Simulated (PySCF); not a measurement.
Precursor series Ti CH3-SH. Gas-phase values, no solvent. One relaxed conformer stands for each flexible species; it need not be the lowest.

These are PySCF with B3LYP-D3(BJ)/def2-TZVP // BP86-D3(BJ)/def2-SVP values and carry that method's errors. B3LYP has the VWN-RPA correlation part, as in Gaussian. 

```json
[
 {"species": "0 of 4 CH3 replaced by SH", "HOMO (eV)": "-7.28", "mean distance from the central atom to its bonded neighbours (Å)": "2.071", "HOMO–LUMO gap (eV)": "5.62", "coordination number": "___", "charge on the central atom (Mulliken) (e)": "1.25"},
 {"species": "1 of 4 CH3 replaced by SH ([Ti(CH3)3(SH)])", "HOMO (eV)": "___", "mean distance from the central atom to its bonded neighbours (Å)": "2.123", "HOMO–LUMO gap (eV)": "___", "coordination number": "4", "charge on the central atom (Mulliken) (e)": "___"},
 {"species": "2 of 4 CH3 replaced by SH ([Ti(CH3)2(SH)2])", "HOMO (eV)": "-7.39", "mean distance from the central atom to its bonded neighbours (Å)": "___", "HOMO–LUMO gap (eV)": "4.87", "coordination number": "4", "charge on the central atom (Mulliken) (e)": "0.97"},
 {"species": "3 of 4 CH3 replaced by SH ([Ti(CH3)(SH)3])", "HOMO (eV)": "___", "mean distance from the central atom to its bonded neighbours (Å)": "2.224", "HOMO–LUMO gap (eV)": "4.68", "coordination number": "4", "charge on the central atom (Mulliken) (e)": "0.85"},
 {"species": "4 of 4 CH3 replaced by SH ([Ti(SH)4])", "HOMO (eV)": "-7.56", "mean distance from the central atom to its bonded neighbours (Å)": "2.277", "HOMO–LUMO gap (eV)": "4.39", "coordination number": "4", "charge on the central atom (Mulliken) (e)": "0.76"}
]
```

Problem. Complete the blanks.

Solution. 
- 0 of 4 CH3 replaced by SH, coordination number: 4
- 1 of 4 CH3 replaced by SH ([Ti(CH3)3(SH)]), HOMO (eV): -7.24
- 1 of 4 CH3 replaced by SH ([Ti(CH3)3(SH)]), HOMO–LUMO gap (eV): 5.04
- 1 of 4 CH3 replaced by SH ([Ti(CH3)3(SH)]), charge on the central atom (Mulliken) (e): 1.07
- 2 of 4 CH3 replaced by SH ([Ti(CH3)2(SH)2]), mean distance from the central atom to its bonded neighbours (Å): 2.175
- 3 of 4 CH3 replaced by SH ([Ti(CH3)(SH)3]), HOMO (eV): -7.53
